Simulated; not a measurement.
Reactions of `CBC(F)S`.

Isolated molecules relaxed with PBE0-D4/def2-TZVP; ΔE leaves out vibrations. CCSD(T)/CBS adds triple-zeta CCSD(T) − MP2 to the extrapolated MP2 energy (def2 sets, frozen cores). This one scheme is used for every species. For Se outer-core shells are correlated without core-valence functions, which leaves a few kJ/mol of doubt a bond. Scalar relativity is left out up to krypton. Each species was taken in one conformer, which may not be the lowest. Close contacts that the SMILES don't draw, and that count in the energies: S···B 2.17 Å in `CBC(F)S`.

**Question.** Order these by ΔE at CCSD(T)/CBS, lowest first. (Best estimate.)
A. `CBC(F)S` + H₂ → `CBCF` + H₂S
B. `CBC(F)S` + H₂Se → `FC(S)[SeH]` + `BC`
C. `CBC(F)S` + `CBBO` → `CBBC` + `OBC(F)S`

**Answer.** A (-50.5 kJ/mol), C (-13.3 kJ/mol), B (+69.7 kJ/mol).

Largest T1 diagnostic: 0.013, for `OBC(F)S`.

Wall-clock times of runs on species here: PBE0-D4/def2-TZVP vibrational analysis (9 runs), 0.15 s to 4.3 min each. They ran on 2 threads of various AMD EPYC, Arm Neoverse and Intel Xeon processors (where recorded). Some shared hosts; development build.
